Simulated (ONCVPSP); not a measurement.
Cu (Z = 29): ONCV pseudisation with PBE, scalar-relativistic reference atom.

| Property | Result |
| --- | --- |
| Element | copper (Cu) |
| Generator | ONCVPSP 4.0.1 |
| Type | optimised norm-conserving Vanderbilt (ONCV) |
| Functional | PBE |
| Relativity | scalar-relativistic |
| Frozen core | [Ne] |
| Valence charge | 19 |
| Reference configuration | 3s2 3p6 3d10 4s1 |
| Partial waves | 3s+4s: rc 1.00 bohr, ncon 4, nbas 8, qcut 13.3 1/bohr, 2 projectors; 3p: rc 1.05 bohr, ncon 4, nbas 8, qcut 12.4 1/bohr, 2 projectors, debl 1.4 Ha; 3d: rc 1.05 bohr, ncon 4, nbas 9, qcut 12.7 1/bohr, 2 projectors, debl 1.6 Ha; f scattering state at 0.2 Ha: rc 0.95 bohr, ncon 4, nbas 7, qcut 10.5 1/bohr, 1 projector |
| Local potential | polynomial inside 0.80 bohr (lpopt 5, dvloc0 0 Ha) |
| Core correction | polynomial model core, fcfact 0.65 |

In the p channel the program set the typed energies aside and used -2.651, 0.250 Ha.

All-electron outer shells of the reference configuration (PBE, scalar-relativistic, ld1.x):

| shell | level (eV) | outermost node (bohr) | outermost maximum (bohr) |
| --- | --- | --- | --- |
| 2p | -916.98 | – | 0.16 |
| 3s | -114.70 | 0.29 | 0.61 |
| 3p | -72.14 | 0.26 | 0.62 |
| 3d | -5.04 | – | 0.60 |
| 4s | -4.61 | 0.89 | 2.27 |

(1) Estimate the cutoffs (Ha) at which the residual kinetic energy of the hardest occupied pseudo-wave falls to 1 and 0.1 mHa per electron.

(2) What does a ghost test show?

(3) Which valence shell sets the plane-wave cutoff?

Answers

(1) 74 Ha and 135 Ha.

(2) No bound ghost flagged; no localised positive-energy state flagged.

(3) 3d: 74 Ha for 1 mHa per electron, against 61 Ha for 3s.

Its largest configuration-test error is -60 meV (3s1 3p6 3d10 4s1). 1 of 4 tests not solved or not reliable.

Cost: the ONCVPSP run behind this needed 8.4 s on one thread (processor not recorded).
